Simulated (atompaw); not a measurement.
# How hard is this tungsten PAW (atompaw) potential?

```json
{"Element": "tungsten", "Generator": "atompaw 4.2.0.5", "Type": "PAW", "Functional": "PBEsol", "Relativity": "scalar-relativistic", "Frozen core": "[Xe] 4f14", "Valence charge": "6", "Reference configuration": "5d4 6s1.5 6p0 (charge +0.5)", "Partial waves": "6s (bound): rc 2.20 bohr; 6s channel at 1.8 Ry: rc 3.00 bohr; 6p (bound, empty): rc 3.00 bohr; 6p channel at 0.6 Ry: rc 3.00 bohr; 5d (bound): rc 3.00 bohr; 5d channel at 0.9 Ry: rc 1.90 bohr", "Local potential": "bessel scheme, radius 2.75 bohr", "Core correction": "smooth core density matched at 1.75 bohr", "Augmentation charge": "besselshape compensation charge, radius 2.50 bohr; PAW radius 3.00 bohr; waves and projectors: custom rrkj vanderbiltortho"}
```

The pseudo-atom Hamiltonian at the reference potential is diagonalised in spherical Bessel functions j_l(qr) that vanish at 20 bohr, with q² up to the cutoff. All-electron valence levels (Ry): 6s -0.6541, 6p -0.2901, 5d -0.5893.

Q: How do the lowest levels (Ry) of each channel move with the cutoff, and are there ghosts?

A:

```json
{"cutoff (Ry)": "8", "s #1": "-0.6533", "p #1": "-0.2900", "d #1": "-0.5804", "f #1": "0.0310", "f #2": "0.1346", "Σ f·Δε (mRy)": "36.7"}
{"cutoff (Ry)": "10", "s #1": "-0.6537", "p #1": "-0.2900", "d #1": "-0.5879", "f #1": "0.0310", "f #2": "0.1346", "Σ f·Δε (mRy)": "6.2"}
{"cutoff (Ry)": "12", "s #1": "-0.6537", "p #1": "-0.2901", "d #1": "-0.5891", "f #1": "0.0310", "f #2": "0.1346", "Σ f·Δε (mRy)": "1.5"}
{"cutoff (Ry)": "15", "s #1": "-0.6539", "p #1": "-0.2901", "d #1": "-0.5891", "f #1": "0.0310", "f #2": "0.1346", "Σ f·Δε (mRy)": "1.1"}
{"cutoff (Ry)": "18", "s #1": "-0.6541", "p #1": "-0.2901", "d #1": "-0.5893", "f #1": "0.0310", "f #2": "0.1346", "Σ f·Δε (mRy)": "0.3"}
{"cutoff (Ry)": "21", "s #1": "-0.6541", "p #1": "-0.2901", "d #1": "-0.5893", "f #1": "0.0310", "f #2": "0.1346", "Σ f·Δε (mRy)": "0.2"}
{"cutoff (Ry)": "25", "s #1": "-0.6541", "p #1": "-0.2901", "d #1": "-0.5893", "f #1": "0.0310", "f #2": "0.1346", "Σ f·Δε (mRy)": "0.2"}
{"cutoff (Ry)": "400", "s #1": "-0.6541", "p #1": "-0.2901", "d #1": "-0.5893", "f #1": "0.0310", "f #2": "0.1346", "Σ f·Δε (mRy)": "0.0"}
```

Result: no extra level below or beside the all-electron valence levels (s, p, d, f tested); 10 mRy is reached at 10 Ry and 1 mRy at 18 Ry.

The atompaw run behind this took 21 s of wall time on one thread (processor not recorded).
